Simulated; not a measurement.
C2H10Al2, singlet, at a GFN2-xTB geometry (such geometries of metal compounds can be far from the true shape); CCSD(T)/STO-3G.

Here is a job for the program.
Input:
```yaml
crystal:
  periodic: [false, false, false]
  atoms:
    - {symbol: Al, position_ang: [1.28736537, -0.01642584, 0.22825477]}
    - {symbol: Al, position_ang: [-1.29083694, 0.01525372, 0.20781473]}
    - {symbol: C, position_ang: [0.02296813, 1.65687461, -0.32912975]}
    - {symbol: H, position_ang: [0.89539828, 2.29703449, -0.10511443]}
    - {symbol: H, position_ang: [-0.83691170, 2.31832018, -0.11884823]}
    - {symbol: H, position_ang: [0.03035899, 1.54625732, -1.43281829]}
    - {symbol: H, position_ang: [1.69750573, -0.02562045, 1.72313156]}
    - {symbol: H, position_ang: [2.40877121, -0.02718069, -0.84858799]}
    - {symbol: C, position_ang: [-0.01765425, -1.65508046, -0.33835543]}
    - {symbol: H, position_ang: [-0.89351296, -2.29639794, -0.13170284]}
    - {symbol: H, position_ang: [0.83879701, -2.31768363, -0.11796905]}
    - {symbol: H, position_ang: [-0.00747711, -1.53853160, -1.44141118]}
    - {symbol: H, position_ang: [-1.72472561, 0.01643009, 1.69600003]}
    - {symbol: H, position_ang: [-2.39495672, 0.03184494, -0.88667205]}
basis:
  gaussian:
    orbitals: STO-3G
magnetization: {spin_polarized: false}
correlation: {method: ccsd_t, electrons: outside_noble_gas}
accuracy: high
```

Output, abridged:

```
Functional definition: HF
844 factors; integrals over basis functions are off by at most 3.5e-9 eV
mean field evaluation 1: about -15199.3838 eV, gradient 1.8e1 eV
mean field evaluation 2: about -15199.4758 eV, gradient 1.8e1 eV
mean field evaluation 4: about -15200.9748 eV, gradient 8.0e-1 eV
mean field evaluation 8: about -15200.9763 eV, gradient 2.7e-6 eV
mean field evaluation 16: about -15200.9062 eV, gradient 8.0e-1 eV
mean field -15200.97633231 eV, -558.6255766206 hartree, gradient 6.9e-9 eV, S^2 0.000000; 0 other end points of the search recorded, 0 dependent functions left out
12 core orbitals not correlated
reference -15200.97633231 eV, -558.6255766206 hartree; 12, 12 occupied and 14, 14 virtual orbitals, 844 factors
second order -5.04932102 eV of doubles, -0.00000000 eV of singles
cycle   1  -6.14854993 eV  change    -1.1e0 eV  update   8.5e-2
cycle   2  -6.71461960 eV  change   -5.7e-1 eV  update   3.2e-2
cycle   3  -6.73495912 eV  change   -2.0e-2 eV  update   4.2e-3
cycle   4  -6.73843303 eV  change   -3.5e-3 eV  update   1.4e-3
cycle   5  -6.73883748 eV  change   -4.0e-4 eV  update   3.2e-4
cycle   6  -6.73878821 eV  change    4.9e-5 eV  update   7.2e-5
cycle   7  -6.73877944 eV  change    8.8e-6 eV  update   2.0e-5
cycle   8  -6.73878476 eV  change   -5.3e-6 eV  update   5.5e-6
cycle   9  -6.73878390 eV  change    8.7e-7 eV  update   1.7e-6
cycle  10  -6.73878266 eV  change    1.2e-6 eV  update   4.7e-7
cycle  11  -6.73878250 eV  change    1.6e-7 eV  update   1.2e-7
cycle  12  -6.73878241 eV  change    8.5e-8 eV  update   3.9e-8
cycle  13  -6.73878244 eV  change   -3.0e-8 eV  update   2.0e-8
cycle  14  -6.73878126 eV  change    1.2e-6 eV  update   1.2e-7
cycle  15  -6.73878094 eV  change    3.2e-7 eV  update   3.7e-8
cycle  16  -6.73878086 eV  change    7.9e-8 eV  update   1.1e-8
cycle  17  -6.73878085 eV  change    1.1e-8 eV  update   3.2e-9
cycle  18  -6.73878085 eV  change   -1.5e-9 eV  update  9.4e-10
perturbative correction -0.07425530 eV, -0.0027288320 hartree
Total energy: -15207.78936846 eV, -558.8759510810 hartree
```
